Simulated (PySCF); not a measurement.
Does the structure fit the spectrum?

A compound C7H15NSi gives the data below (simulated from a calculation) and was assigned the structure `C#C[C@@](C)([SiH2]C)N(C)C`.

13C{1H} NMR (computed): δ 147.9 (CH), 110.2 (CH2), 60.5 (C), 47.2 (CH3, 2C), 30.6 (CH), 13.5 (CH3).

1H NMR (500 MHz, computed): δ 7.11 (m, 1H), 4.90 (m, 1H), 4.58 (m, 1H), 2.85 (m, 1H), 2.48 (s, 6H), 2.48 (m, 1H), 1.89 (m, 1H), 1.70 (d, 3H).

- structure optimised with GFN2-xTB
- NMR shieldings at PBE0/pcSseg-1/GIAO
- run in PySCF 2.14.0 with density-fitted response routines
- no solvent model, a single conformation, no relativistic terms, one averaged value for each set of equivalent atoms

References, each an isolated molecule treated in the same way: TMS for 1H (σ = 31.72 ppm), 13C (σ = 186.93 ppm).

(1) Compare with the shifts computed for the proposed structure, pairing carbons in order of shift.

(2) Which isomer fits?

Results:

(1) Numbering as in the mapped SMILES `[CH:1]#[C:2][C@@:3]([CH3:4])([SiH2:5][CH3:6])[N:7]([CH3:8])[CH3:9]`. Hydrogens are named by the atom that carries them.

| atom | computed for proposal | given list | difference |
| --- | --- | --- | --- |
| C2 | 87.5 | 147.9 | -60.4 |
| C1 | 81.8 | 110.2 | -28.4 |
| C3 | 45.6 | 60.5 | -14.9 |
| C8 | 42.4 | 47.2 | -4.8 |
| C9 | 42.4 | 47.2 | -4.8 |
| C4 | 26.9 | 30.6 | -3.7 |
| C6 | -10.2 | 13.5 | -23.7 |

The rms difference is 27.5 ppm and the largest -60.4 ppm at C2 (alkyne carbon). The carbon types in order of shift don't match either: C, CH, C, CH3, CH3, CH3, CH3 for the proposal against CH, CH2, C, CH3, CH3, CH, CH3 in the data. The proposal doesn't fit.

(2) `C=C[C@@]1(N(C)C)[SiH2][C@@H]1C`.

- Carbon types of the structure: 1 × C, 2 × CH, 1 × CH2, 3 × CH3, leaving 2 H on heteroatoms.
- δC 147.9: alkene CH; the olefinic region.
- δC 110.2: terminal =CH2 carbon; an sp2 carbon of a C=C bond.
- δC 60.5, 30.6: three-membered-ring carbon.
- δH 2.48: hydrogen on a methyl carbon bonded to N; its carbon carries N, an electronegative neighbour.

Other isomers checked: C=C([SiH3])/C=N/C(C)(C)C (rms 38.1 ppm); C=CC(=C)C[SiH2]N(C)C (rms 39.9 ppm).

The data come from this structure; uniqueness wasn't tested.

Shifts are as computed. Against solution values, carbons near 30 ppm lie about +3 ppm off and those near 130 ppm about +5 ppm. Of 1211 compounds with measured shifts, 218 miss one by over three times the rms of a fit or turn the order of signals round; such compounds aren't used in these exercises. No couplings were computed; multiplicities are counted from neighbouring protons, with m where these are inequivalent, close in shift, in a saturated or five-membered ring or joined by F or P, and br s for small geminal =CH2 splittings.

Timing: 4 timed runs behind this (PBE0/pcSseg-1 NMR shielding; inputs of 24 atoms) took 51 s to 2.9 min of wall time each, on one thread of various Arm Neoverse and Intel Xeon processors. The hosts were shared with other jobs.
